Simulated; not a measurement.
Consider the formal hydrolysis of a B–C bond: `C=CB(C)[SiH3]` + H₂O → `CB(O)[SiH3]` + `C=C`.

Isolated molecules relaxed with PBE0-D4/def2-TZVP; ΔE leaves out vibrations. CCSD(T)/CBS is the MP2 limit (def2-TZVPP, def2-QZVPP) plus CCSD(T) − MP2 in def2-TZVPP, frozen cores. This one scheme is used for every species. DFT in def2-TZVPP. Each species was taken in one conformer, which may not be the lowest.

CCSD(T)/CBS gives -115.9 kJ/mol.

**Question.** Another level gave -120.4 kJ/mol. Which?
A. B2PLYP/def2-TZVPP
B. PBE0-D4/def2-TZVPP
C. HF/def2-TZVPP
D. SCS-MP2/def2-TZVPP

**Answer.** D. SCS-MP2/def2-TZVPP -120.4, B2PLYP -125.5, HF/def2-TZVPP -131.5, PBE0-D4 -116.1 kJ/mol.

Largest T1 diagnostic among the species: 0.013.

In def2-TZVPP, CCSD(T) changes the Hartree–Fock value by +11.4 kJ/mol (the triples alone add +1.8 kJ/mol) and MP2 changes it by +15.5 kJ/mol. The D4 term adds +8.2 kJ/mol with B3LYP and +4.7 kJ/mol with PBE0; it sums over pairs of atoms, weighted by their polarisabilities, and B3LYP, whose exchange is more repulsive, gets the larger term.

B3LYP here is the variant with VWN-RPA as its local correlation; programs differ in this.

CCSD(T)/CBS has its own doubt, a few kJ/mol and more with outer-core shells, so smaller differences from it don't rank the levels.

Wall-clock times of runs on species here (3 to 14 atoms): PBE0-D4/def2-TZVPP single point (4 runs), 0.2 to 3.8 s each; CCSD(T)/def2-TZVPP single point (4 runs), 0.3 s to 4.9 min each. They ran on 2 to 4 threads of various AMD EPYC, Arm Neoverse and Intel Xeon processors (where recorded). Some hosts were shared with other jobs. The program was a development build.
